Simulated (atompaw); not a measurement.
## Varying the PAW (atompaw) potential for Po

Base potential:

* Element: Po
* Generator: atompaw 4.2.0.5
* Type: PAW
* Functional: LDA (PW92)
* Relativity: scalar-relativistic
* Frozen core: [Xe] 4f14
* Valence charge: 16
* Reference configuration: 5d10 6s1.5 6p4.5
* Partial waves: 6s (bound): rc 2.20 bohr; 6s channel at 1.55 Ry: rc 2.20 bohr; 6p (bound): rc 2.20 bohr; 6p channel at 0.4 Ry: rc 2.20 bohr; 5d (bound): rc 1.75 bohr; 5d channel at 1.35 Ry: rc 2.20 bohr
* Local potential: ultrasoft scheme with l = 3 at 0 Ry, radius 2.20 bohr
* Core correction: smooth core density matched at 1.90 bohr
* Augmentation charge: besselshape compensation charge, radius 1.75 bohr; PAW radius 2.20 bohr; waves and projectors: custom rrkj gramschmidtortho

All-electron outer shells of the reference configuration (LDA (PW92), scalar-relativistic, ld1.x):

```json
{"shell": "5s", "level (eV)": "-172.99", "outermost node (bohr)": "0.43", "outermost maximum (bohr)": "0.76"}
{"shell": "5p", "level (eV)": "-107.12", "outermost node (bohr)": "0.47", "outermost maximum (bohr)": "0.83"}
{"shell": "5d", "level (eV)": "-34.13", "outermost node (bohr)": "0.50", "outermost maximum (bohr)": "0.99"}
{"shell": "6s", "level (eV)": "-17.70", "outermost node (bohr)": "0.96", "outermost maximum (bohr)": "1.77"}
{"shell": "6p", "level (eV)": "-6.13", "outermost node (bohr)": "1.10", "outermost maximum (bohr)": "2.27"}
```

Cutoffs, loose and tight: the cutoffs (Ry, on a coarse ladder) from which the occupation-weighted sum of valence levels, in a spherical-Bessel basis at the reference potential, stays within 10 and 1 mRy of its value at 400 Ry. They see the waves, projectors and local potential, not the compensation charge or the core. A dash means not determined.

A true bound ghost makes a file unfit for plane-wave use even where its test errors are small: the radial tests pick states by their node count and pass the ghost by.

| change | outcome | cutoff, loose | cutoff, tight | bound ghosts |
| --- | --- | --- | --- | --- |
| base | generated | 50 Ry | 80 Ry | none |
| local potential ultrasoft scheme with l = 3 at 0 Ry, radius 0.98 bohr | generated | 50 Ry | 80 Ry | none |
| local potential ultrasoft scheme with l = 3 at 0 Ry, radius 1.10 bohr | generated | 50 Ry | 80 Ry | s |
| local potential ultrasoft scheme with l = 3 at 0 Ry, radius 1.24 bohr | generated | 50 Ry | 80 Ry | s, p |
| local potential ultrasoft scheme with l = 3 at 0 Ry, radius 1.48 bohr | generated | 50 Ry | 80 Ry | s, p |
| local potential ultrasoft scheme with l = 3 at 0 Ry, radius 1.60 bohr | generated | 50 Ry | 80 Ry | s |
| local potential ultrasoft scheme with l = 3 at 0 Ry, radius 1.80 bohr | generated | 50 Ry | 80 Ry | s |
| local potential ultrasoft scheme with l = 3 at 0 Ry, radius 1.98 bohr | generated | 50 Ry | 80 Ry | s |
| local potential ultrasoft scheme with l = 3 at 0 Ry, radius 2.08 bohr | generated | 50 Ry | 80 Ry | none |

Reading the sweep of the r_vloc (base included, trends over the rows without a ghost): Bound ghosts are found at 1.1, 1.24, 1.48, 1.6, 1.8, 1.98 bohr.

Timing: 9 timed runs behind this needed 12 to 13 s of wall time each (median 12 s), on one thread (processor not recorded).
